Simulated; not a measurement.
Reaction (hydrogenolysis of a Ga–B bond): `C[BH][GaH][CH3]` + H₂ → `[CH3][GaH2]` + `BC`

Calculated with an electronic-structure code (gas phase, PBE0-D4/def2-TZVP geometries, no zero-point term in ΔE). CCSD(T)/CBS adds triple-zeta CCSD(T) − MP2 to the extrapolated MP2 energy (def2 sets, frozen cores). This one scheme is used for every species. DFT in def2-TZVPP. For Ga outer-core shells are correlated without core-valence functions, which leaves a few kJ/mol of doubt a bond. Scalar relativity is left out up to krypton. One conformer a species, not always the lowest.

`C[BH][GaH][CH3]`:

Cartesian coordinates in Å:
```
C -1.127 -0.862 -1.773
B -0.091 -1.150 -0.646
Ga 0.075 -0.126 1.160
C 1.121 1.531 1.441
H -0.549 -0.273 -2.507
H -1.443 -1.756 -2.318
H -1.999 -0.264 -1.508
H 0.717 -2.013 -0.880
H -0.653 -0.663 2.463
H 0.454 2.325 1.791
H 1.636 1.880 0.546
H 1.860 1.370 2.231
```

H₂:

Cartesian coordinates in Å:
```
H 0.086 0.013 0.363
H -0.086 -0.013 -0.363
```

`[CH3][GaH2]`:

Z-matrix (Å, degrees):
```
C
Ga 1 1.966
H 1 1.092 2 111.3
H 1 1.096 2 108.8 3 117.6
H 1 1.090 2 112.4 3 -123.0
H 2 1.574 1 121.1 3 142.3
H 2 1.575 1 120.1 3 -38.7
```

`BC`:

Z-matrix (Å, degrees):
```
C
B 1 1.548
H 1 1.091 2 115.2
H 1 1.105 2 103.3 3 -114.8
H 1 1.091 2 115.2 3 130.4
H 2 1.199 1 120.9 3 -157.0
H 2 1.199 1 120.9 3 26.7
```

```json
{"level": "PBE-D4", "ΔE (kcal/mol)": "-5.4"}
{"level": "ωB97M-V", "ΔE (kcal/mol)": "-9.3"}
{"level": "B2PLYP", "ΔE (kcal/mol)": "-9.7"}
{"level": "HF/def2-TZVPP", "ΔE (kcal/mol)": "-16.5"}
{"level": "SCS-MP2/def2-TZVPP", "ΔE (kcal/mol)": "-9.6"}
{"level": "SCS-MP2/def2-QZVPP", "ΔE (kcal/mol)": "-9.3"}
{"level": "MP2/CBS(def2)", "ΔE (kcal/mol)": "-7.2"}
{"level": "CCSD/CBS(def2)", "ΔE (kcal/mol)": "-8.6"}
```

(1) What does CCSD(T)/CBS give? (Estimate.)

Largest T1 diagnostic among the species: 0.012.

Results:

(1) Computed: -7.3 kcal/mol. The listed levels differ from it by 1.9, -2.0, -2.4, -9.2, -2.3, -2.0, 0.1, -1.3 kcal/mol.

From PBE to PBE0 (25 % exact exchange), in def2-TZVPP and without D4, ΔE moves by −2.0 kcal/mol. In def2-TZVPP, CCSD(T) changes the Hartree–Fock value by +8.3 kcal/mol (the triples alone add +1.3 kcal/mol) and MP2 changes it by +8.4 kcal/mol. The D4 term adds +1.9 kcal/mol with B3LYP and +1.1 kcal/mol with PBE0; it sums over pairs of atoms, weighted by their polarisabilities, and B3LYP, whose exchange is more repulsive, gets the larger term.

B3LYP here is the variant with VWN-RPA as its local correlation; programs differ in this.

CCSD(T)/CBS has its own doubt, a few kJ/mol and more with outer-core shells, so smaller differences from it don't rank the levels.

Wall-clock times of runs on species here (2 to 12 atoms): PBE0-D4/def2-TZVPP single point (4 runs), 0.05 to 2.4 s each on 2 to 4 threads; B97M-V/def2-TZVPP single point (3 runs), 0.15 to 6.5 s each on 2 threads; CCSD(T)/def2-QZVPP single point (2 runs), 0.15 to 6.5 s each on 2 threads, plus one NVIDIA H100 GPU for one of the runs; PBE0-D4/def2-TZVP relaxation (4 runs), 0.15 to 35 s each on 2 to 4 threads; CCSD(T)/def2-TZVPP single point (4 runs), 0.1 s to 2.5 min each on 2 to 4 threads; PBE0-D4/def2-TZVP vibrational analysis (3 runs), 0.15 to 51 s each on 2 threads. The processor was Arm Neoverse V2 (where recorded). Some hosts and some GPUs were shared with other jobs. The program was a development build.
